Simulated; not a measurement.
Correlation energies from several functionals, in hartree. Species: Au+ [Xe] 4f14 5d10; Tl3+ [Xe] 4f14 5d10. Calculated with a radial shooting solver on a logarithmic mesh with Libxc functionals: non-relativistic Kohn-Sham, exchange-only LDA, spin-polarised, spherical densities, point nucleus. Every spin shell is full or empty, so the densities are truly spherical. Functionals are evaluated on that one density, not self-consistently.

functional      Au+     Tl3+
PW92        -8.1702  -8.3050
PZ          -8.1764  -8.3118
Wigner      -4.2337  -4.2505
PW91        -5.1603  -5.2472
AM05        -7.6986  -7.8328
OP (B88)    -4.1825  -4.2384
revTPSS     -4.8487  -4.9259
SCAN        -4.8460  -4.9035
B95         -5.9625  -6.0820
Tao-Mo      -4.7038  -4.7833

Cost: of two timed runs behind this, the shorter needed 0.26 s of wall time and the longer 0.37 s, on one thread (processor not recorded).
